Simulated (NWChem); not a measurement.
Species: AlH₁₂O₆ (charge +3); SMILES of its parts O.O.O.O.O.O.[Al+3]

```xyz
19

Al     0.0001     0.0002     0.0000
O      1.2410    -0.6911    -1.3034
H      1.9516    -0.1948    -1.7550
H      1.2816    -1.6070    -1.6423
O     -1.2410     0.6912     1.3034
H     -1.2822     1.6071     1.6421
H     -1.9511     0.1944     1.7553
O     -1.2266     0.4636    -1.4137
H     -1.0930     0.3269    -2.3722
H     -2.1043     0.8812    -1.3112
O     -0.8195    -1.7387     0.1394
H     -0.5687    -2.4543     0.7561
H     -1.5656    -2.0776    -0.3933
O      0.8196     1.7390    -0.1395
H      0.5684     2.4549    -0.7556
H      1.5664     2.0776     0.3927
O      1.2269    -0.4629     1.4137
H      2.1040    -0.8818     1.3113
H      1.0941    -0.3243     2.3720
```
Atoms are numbered in this order, from 1.

All runs: NWChem. Geometry: optimised at PBE0/def2-SVP. No frequency run checked for a minimum. GIAO values for the isolated, static molecule; σ is the absolute isotropic shielding, δ = σ(reference) − σ with the isolated reference molecule computed at the same levels (1H: tetramethylsilane, 17O: water).

For level LDA (Slater exchange, VWN5)/pcSseg-1:

| Property | Result |
|---|---|
| σ Al1 (ppm) | 552.7 |
| δ O2 (ppm) | 47.8 |

### Question
What are these values for level PBE/pcSseg-1?

### Answer
The σ Al1 (ppm) comes out as 565.2 and the δ O2 (ppm) is 41.1.
